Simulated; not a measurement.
Results at the PBE0-D4/def2-TZVP geometry: LUMO energy (ωB97M-V/def2-TZVPP) 1.11 eV; LUMO energy (B3LYP/def2-TZVPP) -0.87 eV; HOMO energy (ωB97M-V/def2-TZVPP) -8.36 eV.

Each molecule was computed in one conformer, which needn't be the lowest.

**Question.** Which molecule gave them?
A. `B[CH](Cl)[GaH][OH]`
B. `N=C=CC(=N)O`
C. `C[Te][SiH](N)F`
D. `CCOCN`

**Answer.** C. The others give `CCOCN`: 2.65, 0.89, -9.81; `B[CH](Cl)[GaH][OH]`: 0.51, -1.52, -10.27; `N=C=CC(=N)O`: 1.64, -0.70, -9.02.

B3LYP here is the variant with VWN-RPA as its local correlation; programs differ in this.

Wall-clock times of runs on species here: PBE0-D4/def2-TZVP vibrational analysis (2 runs), 66 s to 2.3 min each. They ran on 4 threads of AMD EPYC 9R45 or Arm Neoverse V2. Shared hosts; development build.
